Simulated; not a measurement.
The multiplicity was assumed; other spin states weren't computed. def2 core potentials replace the inner electrons of In. The geometry has D3h symmetry (within 0.05 Å) and had no frequency check at the DFT level, so a distortion to lower symmetry isn't ruled out.

Species: In9P9 cluster started as three stacked hexagons (charge 0, multiplicity 1).

All values below come from PBE0-D3(BJ)/def2-SVP run with an electronic-structure code. No frequencies were computed at this level.

Input:
```yaml
crystal:
  periodic: [false, false, false]
  atoms:
    - { symbol: In, position_ang: [2.5115, -0.0259, 2.4927] }
    - { symbol: P, position_ang: [1.2404, 2.1516, 2.4864] }
    - { symbol: In, position_ang: [-1.2642, 2.1538, 2.4799] }
    - { symbol: P, position_ang: [-2.4557, 0.0019, 2.485] }
    - { symbol: In, position_ang: [-1.2468, -2.1634, 2.478] }
    - { symbol: P, position_ang: [1.2421, -2.1519, 2.4862] }
    - { symbol: P, position_ang: [2.5006, -0.0023, -0.0012] }
    - { symbol: In, position_ang: [1.2615, 2.1615, -0.0065] }
    - { symbol: P, position_ang: [-1.2458, 2.1615, 0.0179] }
    - { symbol: In, position_ang: [-2.4917, -0.0027, 0.0086] }
    - { symbol: P, position_ang: [-1.2528, -2.1596, 0.0074] }
    - { symbol: In, position_ang: [1.2518, -2.1558, 0.0053] }
    - { symbol: In, position_ang: [2.4628, 0.0099, -2.501] }
    - { symbol: P, position_ang: [1.2294, 2.1589, -2.4844] }
    - { symbol: In, position_ang: [-1.2484, 2.1453, -2.4912] }
    - { symbol: P, position_ang: [-2.4895, 0.0137, -2.484] }
    - { symbol: In, position_ang: [-1.242, -2.1456, -2.4935] }
    - { symbol: P, position_ang: [1.2368, -2.1509, -2.4856] }
basis:
  gaussian: { orbitals: def2-svp }
hamiltonian:
  xc: pbe0
  dispersion: d3bj
relax:
  max_steps: 150
  f_tol: 0.02
scf:
  lower_state_search: light
```

Output:

```
Functional definition: PBE0
4842 factors; integrals over basis functions are off by at most 2.3e-4 eV
mean field evaluation 1: about -130099.4251 eV, gradient 6.2e1 eV
mean field evaluation 2: about -130030.0792 eV, gradient 1.5e2 eV
mean field evaluation 4: about -130111.8420 eV, gradient 1.8e1 eV
mean field evaluation 8: about -130113.1260 eV, gradient 2.7e0 eV
mean field evaluation 16: about -130113.1490 eV, gradient 5.7e-1 eV
mean field evaluation 32: about -130113.4017 eV, gradient 1.6e-5 eV
mean field evaluation 64: about -130113.3842 eV, gradient 6.3e-4 eV
mean field -130113.40166261 eV, -4781.5793170698 hartree, gradient 1.6e-5 eV, S^2 0.000000; 6 other end points of the search recorded, 0 dependent functions left out
reference -130113.40170886 eV, -4781.5793187693 hartree; 162, 162 occupied and 234, 234 virtual orbitals, 4842 factors
relax step   1: F+E_penalty+E_count = -130115.90878807 eV  Δ(F+E_penalty+E_count) = +0.000e0 eV  max|allowed force component| = 2.299e0 eV/Å  Δτ_max = 0.0000 Å  (361 SCF iters, accepted)
these checks for a lower state are left out or cut short: starts, cluster_reference, orbital_swaps, neighbouring_geometries, increment
4842 factors; integrals over basis functions are off by at most 2.4e-4 eV
mean field evaluation 96: about -130116.0633 eV, gradient 1.9e0 eV
mean field -130116.21197273 eV, -4781.6825940617 hartree, gradient 1.3e-5 eV, S^2 0.000000; 1 other end points of the search recorded, 0 dependent functions left out
reference -130116.21202049 eV, -4781.6825958167 hartree; 162, 162 occupied and 234, 234 virtual orbitals, 4842 factors
relax step   2: F+E_penalty+E_count = -130118.59273396 eV  Δ(F+E_penalty+E_count) = -2.684e0 eV  max|allowed force component| = 1.267e0 eV/Å  Δτ_max = 0.1985 Å  (143 SCF iters, accepted)
these checks for a lower state are left out or cut short: starts, cluster_reference, orbital_swaps, neighbouring_geometries, increment
4842 factors; integrals over basis functions are off by at most 2.2e-4 eV
mean field -130118.17757164 eV, -4781.7548284892 hartree, gradient 1.7e-5 eV, S^2 0.000000; 0 other end points of the search recorded, 0 dependent functions left out
reference -130118.17762128 eV, -4781.7548303134 hartree; 162, 162 occupied and 234, 234 virtual orbitals, 4842 factors
relax step   3: F+E_penalty+E_count = -130120.51132984 eV  Δ(F+E_penalty+E_count) = -1.919e0 eV  max|allowed force component| = 9.272e-1 eV/Å  Δτ_max = 0.1951 Å  (48 SCF iters, accepted)
these checks for a lower state are left out or cut short: starts, cluster_reference, orbital_swaps, neighbouring_geometries, increment
4842 factors; integrals over basis functions are off by at most 2.0e-4 eV
mean field -130118.86491940 eV, -4781.7800880537 hartree, gradient 2.1e-5 eV, S^2 0.000000; 0 other end points of the search recorded, 0 dependent functions left out
reference -130118.86497047 eV, -4781.7800899304 hartree; 162, 162 occupied and 234, 234 virtual orbitals, 4842 factors
relax step   4: F+E_penalty+E_count = -130121.23074298 eV  Δ(F+E_penalty+E_count) = -7.194e-1 eV  max|allowed force component| = 5.393e-1 eV/Å  Δτ_max = 0.1963 Å  (43 SCF iters, accepted)
these checks for a lower state are left out or cut short: starts, cluster_reference, orbital_swaps, neighbouring_geometries, increment
4842 factors; integrals over basis functions are off by at most 2.1e-4 eV
mean field -130118.94041440 eV, -4781.7828624437 hartree, gradient 1.7e-5 eV, S^2 0.000000; 0 other end points of the search recorded, 0 dependent functions left out
reference -130118.94046529 eV, -4781.7828643137 hartree; 162, 162 occupied and 234, 234 virtual orbitals, 4842 factors
relax step   5: F+E_penalty+E_count = -130121.33563244 eV  Δ(F+E_penalty+E_count) = -1.049e-1 eV  max|allowed force component| = 5.610e-1 eV/Å  Δτ_max = 0.2000 Å  (40 SCF iters, accepted)
these checks for a lower state are left out or cut short: starts, cluster_reference, orbital_swaps, neighbouring_geometries, increment
4842 factors; integrals over basis functions are off by at most 2.1e-4 eV
mean field evaluation 128: about -130118.8922 eV, gradient 1.9e1 eV
mean field -130119.07688290 eV, -4781.7878775685 hartree, gradient 1.8e-5 eV, S^2 0.000000; 0 other end points of the search recorded, 0 dependent functions left out
reference -130119.07693363 eV, -4781.7878794330 hartree; 162, 162 occupied and 234, 234 virtual orbitals, 4842 factors
relax step   6: F+E_penalty+E_count = -130121.49039187 eV  Δ(F+E_penalty+E_count) = -1.548e-1 eV  max|allowed force component| = 8.382e-2 eV/Å  Δτ_max = 0.1381 Å  (37 SCF iters, accepted)
these checks for a lower state are left out or cut short: starts, cluster_reference, orbital_swaps, neighbouring_geometries, increment
4842 factors; integrals over basis functions are off by at most 2.1e-4 eV
mean field -130119.08134112 eV, -4781.7880414052 hartree, gradient 7.5e-5 eV, S^2 0.000000; 0 other end points of the search recorded, 0 dependent functions left out
reference -130119.08139190 eV, -4781.7880432713 hartree; 162, 162 occupied and 234, 234 virtual orbitals, 4842 factors
relax step   7: F+E_penalty+E_count = -130121.49521786 eV  Δ(F+E_penalty+E_count) = -4.826e-3 eV  max|allowed force component| = 1.639e-2 eV/Å  Δτ_max = 0.0235 Å  (35 SCF iters, accepted)
4842 factors; integrals over basis functions are off by at most 2.1e-4 eV
mean field evaluation 160: about -130119.0813 eV, gradient 5.9e-5 eV
mean field -130119.08134112 eV, -4781.7880414052 hartree, gradient 7.5e-5 eV, S^2 0.000000; 1 other end points of the search recorded, 0 dependent functions left out
reference -130119.08139190 eV, -4781.7880432713 hartree; 162, 162 occupied and 234, 234 virtual orbitals, 4842 factors
Total energy: -130121.49526864 eV, -4781.8767516052 hartree
Atom 0 at     2.028036    -0.003960     2.443780 Å, force     0.003610     0.002336     0.015284 eV/Å
Atom 1 at     1.416499     2.439604     2.659830 Å, force    -0.004560    -0.007565    -0.003541 eV/Å
Atom 2 at    -1.005896     1.747649     2.451473 Å, force    -0.001612     0.004590     0.016390 eV/Å
Atom 3 at    -2.816449    -0.003142     2.665785 Å, force     0.008050    -0.000647    -0.002914 eV/Å
Atom 4 at    -1.006314    -1.754249     2.447500 Å, force    -0.004292    -0.003550     0.013840 eV/Å
Atom 5 at     1.415976    -2.447924     2.652383 Å, force    -0.004450     0.006622    -0.002989 eV/Å
Atom 6 at     2.803930     0.000997    -0.005157 Å, force     0.001917    -0.003771    -0.001991 eV/Å
Atom 7 at     1.207918     2.090928     0.000550 Å, force     0.007149     0.015169     0.000804 eV/Å
Atom 8 at    -1.402147     2.425940     0.005636 Å, force    -0.000192     0.005832    -0.002177 eV/Å
Atom 9 at    -2.417383     0.000359     0.004431 Å, force    -0.016062     0.001499    -0.000025 eV/Å
Atom 10 at    -1.404488    -2.425163    -0.000441 Å, force     0.002815    -0.007096    -0.000479 eV/Å
Atom 11 at     1.206392    -2.090261    -0.004713 Å, force     0.008638    -0.013370    -0.001001 eV/Å
Atom 12 at     2.019374     0.002782    -2.451951 Å, force     0.001669     0.000208    -0.010295 eV/Å
Atom 13 at     1.406559     2.446775    -2.658075 Å, force    -0.003696    -0.006164     0.000047 eV/Å
Atom 14 at    -1.015203     1.754234    -2.444108 Å, force    -0.000728     0.004003    -0.011204 eV/Å
Atom 15 at    -2.826492     0.003921    -2.655494 Å, force     0.006262    -0.000153     0.002583 eV/Å
Atom 16 at    -1.016068    -1.747922    -2.448172 Å, force    -0.000433    -0.003925    -0.012829 eV/Å
Atom 17 at     1.405756    -2.440566    -2.663259 Å, force    -0.004086     0.005983     0.000499 eV/Å
Dipole moment:     0.002128    -0.001295    -0.001339 e Å
```

Cost: very roughly 80 core-minutes.
